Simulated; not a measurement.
Species: Md42+. Configuration: [Kr] 4d10 4f13. Method: Dirac Kohn-Sham, PBE, spin-unpolarised, spherical densities, finite nucleus; open shells fill j = l - 1/2 first; Fermi nuclear charge, rms radius 5.89 fm (estimated from 0.836 A^(1/3) + 0.57 fm); computed with a radial shooting solver on a logarithmic mesh with Libxc functionals.

Spin-orbit splittings of the eigenvalues, e(l+1/2) - e(l-1/2), with zeta = 2 splitting/(2l+1) and mean radii in bohr:

shell  occ.  splitting (eV)  zeta (eV)  <r> j=l-1/2  <r> j=l+1/2
2p        6            6166       4110      0.03875      0.05027
3p        6            1463      975.4       0.1185       0.1389
3d       10           279.9      112.0       0.1190       0.1249
4p        6           415.6      277.1       0.2665       0.3026
4d       10           75.52      30.21       0.2938       0.3037
4f       13           22.09      6.311       0.2810       0.2855

Run time: the calculation behind this needed 0.11 s on one thread (processor not recorded).
